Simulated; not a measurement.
**Redistribution: C2H3BrO + C2H7N → C2H5NO + C2H5Br**

Species: C2H3BrO `CC(=O)Br`, singlet; C2H7N (ethanamine) `CCN`, singlet; C2H5NO (acetamide) `CC(N)=O`, singlet; C2H5Br (bromoethane) `CCBr`, singlet. The partners trade Br for NH2; both sit on C, so the bond types are kept.

Shapes, held fixed at every level: PBE0-D4/def2-TZVP. Flexible molecules stand in one conformer, not always the lowest. Programs: an electronic-structure code. The zero-point and thermal change to 298 K, harmonic and unscaled (PBE0-D4/def2-TZVP), is +0.5 kJ/mol.

**The experiment to reproduce.** Tabulated heats of formation (Active Thermochemical Tables, CRC Handbook of Chemistry and Physics): C2H3BrO -190.4 (CRC); C2H7N -47.5 (CRC); C2H5NO -238.3 (CRC); C2H5Br -63.1 (ATcT) kJ/mol, which give ΔH(298 K) = -63.5 kJ/mol.

| level | kind | ΔH (kJ/mol) | computed − measured |
| --- | --- | --- | --- |
| HF/def2-SVP | Hartree–Fock | -83.1 | -19.5 |
| HF/def2-TZVPP | Hartree–Fock | -80.1 | -16.6 |
| r2SCAN-D4/def2-TZVPP | meta-GGA | -59.1 | +4.4 |
| PBE0-D4/def2-TZVPP | global hybrid | -64.3 | -0.8 |
| wB97M-V/def2-TZVPP | range-separated hybrid | -65.1 | -1.6 |
| MP2/def2-SVP | perturbation theory | -57.5 | +6.0 |
| CCSD(T)/def2-SVP | coupled cluster or CI | -56.2 | +7.3 |
| CCSD(T)/def2-TZVPP | coupled cluster or CI | -59.7 | +3.8 |

Nearest: PBE0-D4/def2-TZVPP (-0.8); farthest: HF/def2-SVP (-19.5). 6 of 8 levels lie within 10 kJ/mol. The heats of C2H3BrO come from older tables and can be uncertain by 10 kJ/mol or more. Relativity is left out for Br. Outer-core shells of Br are correlated, in sets that cover them unevenly.

Run times: 24 timed runs behind this (inputs of 7 to 10 atoms) needed 1.2 to 60 s of wall time each (median 4.4 s), on 2 to 4 threads of Arm Neoverse V1 or Intel Xeon Platinum 8375C (where recorded). Among them: PBE0-D4/def2-TZVPP single point (4 runs), 1.2 to 3.2 s each; PBE0-D4/def2-TZVP vibrational analysis (4 runs), 47 to 60 s each. This isn't a like-for-like benchmark. Some hosts were shared with other jobs. The program was a development build.
